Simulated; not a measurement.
Harmonic frequencies (cm⁻¹) at PBE0-D4/def2-TZVP from the program: 68, 343, 508, 535, 575, 612, 841, 886, 901, 1093, 1106, 1223, 1251, 1416, 1494, 1728, 1756, 3084, 3184, 3552, 3816.

Each molecule was computed in one conformer, which needn't be the lowest.

(1) Which molecule is it?
A. `[Cl][SnH]1[CH2]B[O]1`
B. `N=CC(N)=O`
C. `N=C1OC1N`
D. `C=NC(=N)O`

Results:

(1) D.

Wall-clock times of runs on species here: PBE0-D4/def2-TZVP vibrational analysis (4 runs), 88 s to 4.1 min each. They ran on 2 to 4 threads of Arm Neoverse V1 (where recorded). Some shared hosts; development build.
